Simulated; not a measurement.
Values are calculated unless marked as measured or tabulated.
All-electron atom: Ac3+ in [Rn] (the NIST ground configuration). Code: a radial shooting solver on a logarithmic mesh with Libxc functionals. Model: scalar-relativistic Kohn-Sham, PBE, spin-unpolarised, spherical densities, point nucleus.

Normalised radial functions P(r) = r R(r), r in bohr:

| r | 5d |
|---|---|
| 0.0005645 | 0.0000 |
| 0.0008766 | 0.0000 |
| 0.001361 | 0.0000 |
| 0.00213 | 0.0002 |
| 0.003308 | 0.0005 |
| 0.005136 | 0.0016 |
| 0.007975 | 0.0050 |
| 0.01248 | 0.0155 |
| 0.01938 | 0.0444 |
| 0.03009 | 0.1153 |
| 0.04672 | 0.2534 |
| 0.07313 | 0.4210 |
| 0.1136 | 0.3844 |
| 0.1763 | -0.1154 |
| 0.2738 | -0.6386 |
| 0.4285 | -0.1321 |
| 0.6653 | 0.9580 |
| 1.033 | 1.0773 |
| 1.604 | 0.4299 |
| 2.511 | 0.0586 |
| 3.898 | 0.0020 |
| 6.053 | 0.0000 |

5d: eigenvalue -102.03 eV, 2 radial nodes at r = 0.163, 0.452 bohr, <r> = 0.960 bohr, 90 % of the charge inside 1.40 bohr.

The calculation behind this needed 0.13 s of wall time on one thread (processor not recorded).
